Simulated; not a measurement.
Two isomers of CH4ClGaSe: A = `[CH3][Ga]([Cl])[SeH]`, B = `Cl[CH2][GaH][SeH]`.

Gas-phase electronic energies from the program, PBE0-D4/def2-TZVP geometries. CBS: MP2 limit from def2 TZ/QZ plus the TZ coupled-cluster correction, frozen cores. Functionals use def2-TZVPP. B3LYP here is the variant with VWN-RPA as its local correlation; programs differ in this. For Ga, Se outer-core shells are correlated without core-valence functions, which leaves a few kJ/mol of doubt a bond. Scalar relativity is left out up to krypton. Each species was taken in one conformer, which may not be the lowest.

Task: Which is lower in electronic energy at CCSD(T)/CBS, and by how much? (Estimate.)

Result: The calculation gave: A, by 49.3 kcal/mol.

Task: Give E(B) − E(A) in kcal/mol with r2SCAN-D4, B3LYP, B3LYP-D4, PBE0-D4, B2PLYP, CCSD(T)/def2-TZVPP, PBE-D4. (An estimate is asked.)

Result: Computed: r2SCAN-D4 49.8, B3LYP 49.1, B3LYP-D4 48.8, PBE0-D4 49.0, B2PLYP 49.8, CCSD(T)/def2-TZVPP 49.4, PBE-D4 47.3. None reverses the order clearly.

Largest T1 diagnostic: 0.011.

In def2-TZVPP, CCSD(T) changes the Hartree–Fock value by −2.8 kcal/mol (the triples alone add −0.4 kcal/mol) and MP2 changes it by −1.3 kcal/mol. From PBE to PBE0 (25 % exact exchange), in def2-TZVPP and without D4, E(B) − E(A) moves by +1.6 kcal/mol.

Wall times of runs on species here (8 atoms): PBE-D4/def2-TZVPP single point (2 runs), 1.7 to 1.8 s each; r2SCAN-D4/def2-TZVPP single point (2 runs), 3 s each; PBE0-D4/def2-TZVP relaxation (2 runs), 25 to 58 s each; PBE0-D4/def2-TZVP vibrational analysis, 1.7 min. They ran on 4 threads of Intel Xeon 6975P-C or Intel Xeon Platinum 8488C. The hosts were shared, and the program was a development build.
